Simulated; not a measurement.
Values are calculated unless marked as measured or tabulated.
Excited configurations of Am III: one electron is placed in a higher orbital outside [Rn] 5f6. The ground configuration is [Rn] 5f7. Level of theory: scalar-relativistic Kohn-Sham, PBE, spin-polarised, spherical densities, finite nucleus; open shells are filled with parallel spins first (spin-orbit coupling, left out, can overturn this in heavy ions); Fermi nuclear charge, rms radius 5.9048 fm (a radial shooting solver on a logarithmic mesh with Libxc functionals). Excitation = E - E(ground); binding = E(ion) - E, where the ion is the core of charge +3; n* = 3/sqrt(2 binding) in atomic units, and the quantum defect is n - n*.

outer orbital  excitation (eV)  binding (eV)     n*  quantum defect  eigenvalue (eV)
6d                       4.806        19.228  2.524           3.476          -15.120
6f                      16.048         7.986  3.916           2.084           -6.413
7s                       3.965        20.069  2.470           4.530          -16.955
7p                       9.521        14.513  2.905           4.095          -12.206
7d                      14.680         9.354  3.618           3.382           -7.896
7f                      18.687         5.347  4.785           2.215           -4.458

The Delta-SCF ionisation energy is 24.034 eV (NIST Atomic Spectra Database: 21.7 eV, semi-empirical). Self-interaction in the functional shifts the binding energies and quantum defects, so they are the method's values and not measured ones. Open shells are spherical and high-spin; term and fine-structure splittings are not resolved. Spin-orbit splitting is averaged out at the scalar-relativistic level.

Cost: 8 timed runs behind this needed 0.25 to 0.3 s of wall time each (median 0.26 s), on one thread (processor not recorded).
